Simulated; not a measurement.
Problem. Coulomb parameter of the 6d shell of the dubnium ion Db2+ in the model configuration [Rn] 5f14 6d2 7s1, as a second difference U = [E(n + 0.25) + E(n - 0.25) - 2 E(n)] / (0.25)^2 with all orbitals relaxed. "Bare": the charge of the atom changes with n. "Screened": the 7s shell takes up the change at fixed total charge, which measures U(6d,6d) + U(7s,7s) - 2 U(6d,7s). Calculated with a radial shooting solver on a logarithmic mesh with Libxc functionals: scalar-relativistic Kohn-Sham, BLYP, spin-unpolarised, spherical densities, finite nucleus; Fermi nuclear charge, rms radius 5.96 fm (estimated from 0.836 A^(1/3) + 0.57 fm). Estimate both.

Solution. U(bare) = 9.531 eV, U(screened by 7s) = 0.372 eV, against the Slater integral F0(6d,6d) = 11.336 eV with frozen orbitals.

Timing: 5 timed runs behind this needed 0.21 to 0.23 s of wall time each (median 0.22 s), on one thread (processor not recorded).
